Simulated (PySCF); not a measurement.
Acid–base and redox partners of c1ccsc1. Isolated molecules, 0 K electronic values unless said otherwise. One relaxed conformer stands for each flexible species; it need not be the lowest. Strings in code marks are SMILES.

Computed with TPSSh-D3(BJ)/def2-TZVP // B3LYP-D3(BJ)/def2-TZVP run with PySCF. All candidates: charge +1, multiplicity 1. Excitations are Tamm–Dancoff values on a coarser integration grid. The basis has no diffuse functions, so Rydberg states are missing or too high.

- brightest of the four lowest singlets (TDA): 4.25 eV
- T1 excitation (TDA): 2.52 eV
- HOMO–LUMO gap: 3.89 eV

Name which member has these values.
A) `C1=CSC[CH+]1`
B) `C1=CS[CH+]C1` (not the most basic site)
C) `c1cc[sH+]c1` (not the most basic site)

B, `C1=CS[CH+]C1` (not the most basic site). The others give `C1=CSC[CH+]1`: 4.94 eV, 2.65 eV, 4.07 eV; `c1cc[sH+]c1` (not the most basic site): 6.68 eV, 3.04 eV, 4.61 eV
